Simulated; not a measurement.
The numbers below are computed, except where a source is named.
The manganese ion Mn+, 24 electrons, occupied as [Ne] 3s2 3p5 3d6 4s1 (not the ground configuration).

Level of theory: Dirac Kohn-Sham, LDA (Slater exchange, Perdew-Wang correlation), spin-unpolarised, spherical densities, finite nucleus; open shells fill j = l - 1/2 first; Fermi nuclear charge, rms radius 3.7057 fm (a radial shooting solver on a logarithmic mesh with Libxc functionals).

Energy parts (hartree):
| part | energy |
|---|---|
| total | -1154.10955 |
| kinetic | 1168.36403 |
| electron-nucleus | -2751.65079 |
| Hartree | 478.59360 |
| exchange-correlation | -49.41640 |

Orbitals (lengths in bohr, moments of r in powers of bohr; <r^-3> diverges for s and p1/2; r(max) is where P^2 peaks):
\begin{tabular}{lrrrr}
orbital & occ. & eigenvalue (hartree) & <r^-3> & r(max) \\ \hline
1s1/2 & 2 & -236.1715 & - & 0.03994 \\
2s1/2 & 2 & -27.64249 & - & 0.2329 \\
2p1/2 & 2 & -23.78025 & - & 0.1865 \\
2p3/2 & 4 & -23.39689 & 409.3 & 0.1889 \\
3s1/2 & 2 & -3.48602 & - & 0.7359 \\
3p1/2 & 2 & -2.38076 & - & 0.7455 \\
3p3/2 & 3 & -2.33339 & 50.89 & 0.7526 \\
3d3/2 & 4 & -0.59297 & 4.288 & 0.7517 \\
3d5/2 & 2 & -0.58839 & 4.217 & 0.7542 \\
4s1/2 & 1 & -0.45192 & - & 2.347 \\
\end{tabular}

The highest occupied level is 4s1/2 at -12.297 eV. The electron density at the nucleus is 1.309e+04 e/bohr^3.

Run on one thread of a shared host, so times are rough (Arm Neoverse N1): 0.12 s of CPU time, 0.12 s wall, 15 iterations on 2259 mesh points.
